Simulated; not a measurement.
Results of a calculation; reference values are marked as such.
All-electron atom: Fr XIX in [Xe] 4f14 5d1. Code: a radial shooting solver on a logarithmic mesh with Libxc functionals. Model: Dirac Kohn-Sham, PBE, spin-unpolarised, spherical densities, finite nucleus; open shells fill j = l - 1/2 first; Fermi nuclear charge, rms radius 5.6951 fm.

Normalised radial functions P(r) = r R(r) (large component), r in bohr:

r,4f5/2,5p3/2
0.001936,0.0000,0.0086
0.002541,0.0000,0.0140
0.003336,0.0000,0.0226
0.004343,0.0000,0.0356
0.005701,0.0000,0.0561
0.007483,0.0001,0.0867
0.009744,0.0003,0.1289
0.01279,0.0007,0.1873
0.01679,0.0019,0.2591
0.02186,0.0047,0.3326
0.02869,0.0116,0.3895
0.03766,0.0280,0.3876
0.04904,0.0628,0.2830
0.06437,0.1368,0.0425
0.08449,0.2773,-0.2851
0.11,0.5063,-0.5282
0.1444,0.8465,-0.4696
0.188,1.2323,-0.0167
0.2468,1.5639,0.5927
0.324,1.6675,0.7760
0.4218,1.4686,0.2192
0.5537,1.0331,-0.7544
0.7268,0.5570,-1.3431
0.9464,0.2211,-1.1586
1.242,0.0548,-0.5677
1.63,0.0075,-0.1504
2.123,0.0005,-0.0200
2.787,0.0000,-0.0010

4f5/2: eigenvalue -616.85 eV, 0 radial nodes, <r> = 0.387 bohr, 90 % of the charge inside 0.603 bohr. 5p3/2: eigenvalue -472.14 eV, 3 radial nodes at r = 0.0668, 0.189, 0.450 bohr, <r> = 0.803 bohr, 90 % of the charge inside 1.13 bohr.

The calculation behind this needed 0.16 s of wall time on one thread (processor not recorded).
